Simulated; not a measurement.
One change: `BC([SiH3])Cl` becomes `[SiH3]C(Cl)Cl`.

PBE0-D4/def2-TZVP geometries, multiplicity 1.

```tsv
property	`BC([SiH3])Cl`
HOMO–LUMO gap (PBE0/def2-TZVPP) / eV	6.24
ideal-gas entropy at 298 K and 1 bar (rigid rotor, harmonic PBE0-D4/def2-TZVP) / J/(mol·K)	331
LUMO energy (PBE/def2-TZVPP) / eV	-2.76
size of the dipole moment (PBE/def2-TZVPP) / D	1.44
HOMO energy (B3LYP/def2-TZVPP) / eV	-7.80
size of the dipole moment (ωB97M-V/def2-TZVPP) / D	1.52
```

Problem. Give the same properties after the change, and the shifts. (Best estimate.)

Solution. Computed: 
```csv
property,`[SiH3]C(Cl)Cl`,shift
HOMO–LUMO gap (PBE0/def2-TZVPP) / eV,7.73,1.49
"ideal-gas entropy at 298 K and 1 bar (rigid rotor, harmonic PBE0-D4/def2-TZVP) / J/(mol·K)",328,-3
LUMO energy (PBE/def2-TZVPP) / eV,-1.49,1.27
size of the dipole moment (PBE/def2-TZVPP) / D,1.43,-0.01
HOMO energy (B3LYP/def2-TZVPP) / eV,-7.98,-0.18
size of the dipole moment (ωB97M-V/def2-TZVPP) / D,1.57,0.05
```

With PBE0 the HOMO falls by 0.17 eV and the LUMO rises by 1.32 eV, so the gap widens by about 1.49 eV. PBE moves the HOMO by -0.12 eV and ωB97M-V by -0.17 eV. The zero-point energy changes by -51.1 kJ/mol with -6 modes. Dipoles are sizes alone; their direction can turn.

B3LYP here is the variant with VWN-RPA as its local correlation; programs differ in this.

Positive LUMOs are unbound, so they and the gaps depend on the basis.

Wall-clock times of runs on species here (8 to 10 atoms): PBE0-D4/def2-TZVPP single point (2 runs), 2.6 to 7.5 s each; B97M-V/def2-TZVPP single point (2 runs), 6 to 19 s each; PBE0-D4/def2-TZVP relaxation (2 runs), 19 to 69 s each; PBE0-D4/def2-TZVP vibrational analysis (2 runs), 85 s to 4.4 min each. They ran on 2 threads of Intel Xeon 6975P-C or Intel Xeon Platinum 8259CL. The hosts were shared, and the program was a development build.
